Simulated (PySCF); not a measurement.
# Two-component Hartree-Fock for Am⁷⁶⁺ (americium, charge +76)

Start: [Ar] 3d1; 3d5/2 filled at m_j = +5/2. Calculated with PySCF 2.14 in an even-tempered Gaussian basis (15 s from 30 bohr⁻², ratio 2.8; 13 p from 39 bohr⁻², ratio 2.8; 8 d from 39 bohr⁻², ratio 2.8; 3 f from 120 bohr⁻², ratio 3): generalised Hartree-Fock with the X2C-1e Hamiltonian and a Gaussian nucleus; one run each with spin-orbit coupling (SO) screened by Boettger's factors, then bare. This is a chosen level, not necessarily the ground level.

```csv
spinor shell,electrons,"ε, screened SO (eV)","ε, bare SO (eV)",weight of nominal j (bare SO),"rms radius, bare SO (bohr)"
1s1/2,2,-132333.6,-132329.5,1.000,0.0145
2s1/2,2,-30395.5,-30394.5,1.000,0.0584
2p1/2,2,-29594.3,-29694.1,1.000,0.0486
2p3/2,4,-25040.6,-25017.6,1.000,0.0584
3s1/2,2,-11843.1,-11842.8,1.000,0.144
3p1/2,2,-11517.2,-11542.9,1.000,0.135
3p3/2,4,-10315.8,-10309.5,1.000,0.153
3d5/2,1,-9718.6,-9707.5,1.000,0.133
```

| quantity | screened SO | bare SO |
| --- | --- | --- |
| E (hartree) | -23397.14795 | -23401.85778 |
| M_J | 5/2 | 5/2 |
| ⟨J²⟩ | 8.750 | 8.750 |
| ⟨L²⟩ | 6.185 | 6.194 |
| ⟨S²⟩ | 0.935 | 0.944 |

Each row is a mean over spinors that exchange with the open shell spreads.

Breit and QED terms are absent; they matter most for the inner s and p1/2 levels.

Densities and radii are taken from the X2C orbitals without a picture-change correction, which distorts them close to the nucleus.
